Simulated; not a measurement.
System: GeHSBr, charge 0, singlet. GeHSBr (SMILES [SH][Ge][Br]).
B3LYP-D3(BJ)/def2-TZVP minimum from the program:
```xyz
4

Ge     0.2097    -1.0030     0.0964
Br     0.7916     1.2984    -0.0191
S     -2.0091    -0.7076    -0.1466
H     -2.2703    -2.0269    -0.0732
```
Charge 0, spin multiplicity 1.

Total energies in def2-SVP, 18 correlated electrons, 33 frozen orbitals. Open shells are spin-unrestricted; no spin-orbit coupling. Cores are frozen in correlated methods (noble-gas shells, and filled d and f shells in the p block). No relativity. Spin-orbit terms, left out, reach several kcal/mol for Br and I, and more for heavier atoms.

```json
[
 {"method": "HF", "program": "unnamed code", "energy (Eh)": "-5045.26294", "minus CCSDT(Q) (mEh)": "375.11"},
 {"method": "MP2", "program": "unnamed code", "energy (Eh)": "-5045.58780", "minus CCSDT(Q) (mEh)": "50.25"},
 {"method": "CCSD", "program": "unnamed code", "energy (Eh)": "-5045.62382", "minus CCSDT(Q) (mEh)": "14.23"},
 {"method": "CCSD(T)", "program": "unnamed code", "energy (Eh)": "-5045.63589", "minus CCSDT(Q) (mEh)": "2.17"},
 {"method": "CCSDT(Q)", "program": "unnamed code", "energy (Eh)": "-5045.63805", "minus CCSDT(Q) (mEh)": "0.00"}
]
```

Rough core times of the program's runs on a shared machine: CCSD(T) under 20 s, CCSDT(Q) 90 s.
